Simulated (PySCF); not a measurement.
F2GaH3OS, neutral, multiplicity 1. Atoms are numbered in the order given.

```xyz
8

Ga     0.4257     0.1833    -0.2072
F      0.9970     1.5404     0.7435
F      1.1991    -1.3662     0.1028
O     -0.2641     0.4607    -1.8283
H     -0.1675     1.3702    -2.1288
S     -1.7062    -0.6031     0.9289
H     -2.2398    -0.8235    -0.2954
H     -1.1441    -1.8329     0.9958
```

Geometry optimised at PBE0-D3(BJ)/def2-SVP. One conformer was computed; it need not be the lowest.

Method: HF/pcSseg-1 (PySCF).

GIAO shieldings, no solvent; atoms listed in one row are averaged. δ = σ(ref) − σ: ¹⁹F against CFCl3 (σ = 238.5 ppm); ¹⁷O against H2O (σ = 333.0 ppm); ¹H against TMS (σ = 31.99 ppm); ³³S against H2S (σ = 725.2 ppm), references at their B3LYP-D3(BJ)/def2-TZVP geometries, non-relativistic.

Computed chemical shifts:
```json
[
 {"nucleus": "¹⁹F", "atoms": "F3", "count": "1", "δ (ppm)": "-167.1"},
 {"nucleus": "¹⁹F", "atoms": "F2", "count": "1", "δ (ppm)": "-184.6"},
 {"nucleus": "¹⁷O", "atoms": "O4", "count": "1", "δ (ppm)": "-4.0"},
 {"nucleus": "¹H", "atoms": "H8", "count": "1", "δ (ppm)": "3.86"},
 {"nucleus": "¹H", "atoms": "H7", "count": "1", "δ (ppm)": "3.57"},
 {"nucleus": "¹H", "atoms": "H5", "count": "1", "δ (ppm)": "1.37"},
 {"nucleus": "³³S", "atoms": "S6", "count": "1", "δ (ppm)": "26.0"}
]
```
